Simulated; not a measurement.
The gradient vanishes at this geometry of PH5.

```xyz
6

P      0.0000     0.0000    -0.0646
H      0.0000     0.0000     1.3367
H      1.4330     0.0000    -0.3180
H      0.0000     1.4330    -0.3180
H     -1.4330     0.0000    -0.3180
H      0.0000    -1.4330    -0.3180
```
Charge 0, spin multiplicity 1.

Q: A frequency calculation with frozen-core CCSD(T)/def2-TZVP, restricted follows. What does it show?

A: First-order saddle, 330i cm⁻¹. Modes (cm⁻¹): 330i, 1030, 1030, 1083, 1379, 1379 (the lowest ones). The lowest imaginary mode moves mainly H4, H3, H6, H5. Stepping along it and relaxing lowers the energy by 0.079 eV: the bonds are kept, as the stereoisomer [H][P@TB15]([H])([H])([H])[H], in a shape that is trigonal bipyramidal (that point against this one: sorted bond angles differing by up to 40°), and the point group is then D3h (minimum).
